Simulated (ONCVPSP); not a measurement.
## What the settings do to the ONCV potential of Th

Base potential:

thorium, optimised norm-conserving Vanderbilt (ONCV), made with ONCVPSP 4.0.1 (PBE, fully relativistic). Core [Xe] 4f14 5d10, reference 6s2 6p6 6d2 (charge +2). Waves: 6s: rc 2.00 bohr, ncon 3, nbas 7, qcut 4.6 1/bohr, 2 projectors, debl 2.6 Ha; 6p: rc 2.00 bohr, ncon 4, nbas 7, qcut 3.6 1/bohr, 2 projectors, debl 2.1 Ha; 6d: rc 3.45 bohr, ncon 5, nbas 9, qcut 4.1 1/bohr, 2 projectors, debl 2.7 Ha; f scattering state at 0.12 Ha: rc 3.20 bohr, ncon 4, nbas 8, qcut 3.8 1/bohr, 2 projectors, debl 3.5 Ha. Local part: polynomial inside 1.85 bohr (lpopt 3, dvloc0 0 Ha). Core correction: none.

Open shells are filled in proportion to 2j + 1.

In the f channel the program set the typed energies aside and used -0.594, 2.906 Ha (j = l + 1/2; the other j can differ).

All-electron outer shells of the reference configuration (PBE, scalar-relativistic, ld1.x):

```json
{"shell": "6p", "level (eV)": "-36.16", "outermost node (bohr)": "0.92", "outermost maximum (bohr)": "1.67"}
{"shell": "6d", "level (eV)": "-14.90", "outermost node (bohr)": "1.12", "outermost maximum (bohr)": "2.31"}
```

Cutoffs, loose and tight: the cutoffs (Ha) at which the residual kinetic energy of the hardest occupied pseudo-wave falls to 1 and 0.1 mHa per electron. They do not see the model core or the augmentation charge, which bear on the density cutoff. Test errors are all-electron minus pseudo excitation energies from the reference, over the configurations 6s2 6p6 6d2 7s2; 6s2 6p6 6d2 7s1; 6s2 6p6 6d1; 6s2 6p6 6d1 7s2. A dash means not determined; rows that change the core or the reference have their own tests.

A true bound ghost makes a file unfit for plane-wave use even where its test errors are small: the radial tests pick states by their node count and pass the ghost by.

| change | outcome | cutoff, loose | cutoff, tight | bound ghosts | GHOST(+) flags above zero | largest test error (meV) |
| --- | --- | --- | --- | --- | --- | --- |
| base | generated, projector energies reset by the program | 31 Ha | 38 Ha | none | s | -14 |
| d: qcut 5.3 | generated, projector energies reset by the program | 31 Ha | 38 Ha | none | s | -13 |
| reference 6s2 6p6 6d2 7s1.5; wave 6s: rc 2.00 bohr, ncon 3, nbas 7, qcut 4.6 1/bohr, 2 projectors, debl 2.6 Ha becomes 6s+7s: rc 2.00 bohr, ncon 3, nbas 7, qcut 4.6 1/bohr, 2 projectors | generated, projector energies reset by the program | 31 Ha | 38 Ha | none | s | -2.4 |

What comes out with this change to the base: p: rc 1.52; local potential polynomial inside 1.52 bohr (lpopt 3, dvloc0 0 Ha)?

outcome: generated, projector energies reset by the program; cutoff, loose: 58 Ha; cutoff, tight: 71 Ha; bound ghosts: p3/2; GHOST(+) flags above zero: s, p3/2, f7/2, p1/2, f5/2; largest test error (meV): -8.5.

What comes out with this change to the base: local potential polynomial inside 1.40 bohr (lpopt 5, dvloc0 -1 Ha)?

outcome: generated, projector energies reset by the program; cutoff, loose: 31 Ha; cutoff, tight: 38 Ha; bound ghosts: s; GHOST(+) flags above zero: p3/2, d5/2, p1/2, d3/2; largest test error (meV): -17.

Run times: 5 timed runs behind this took 7.4 to 7.9 s of wall time each (median 7.9 s), on one thread (processor not recorded).
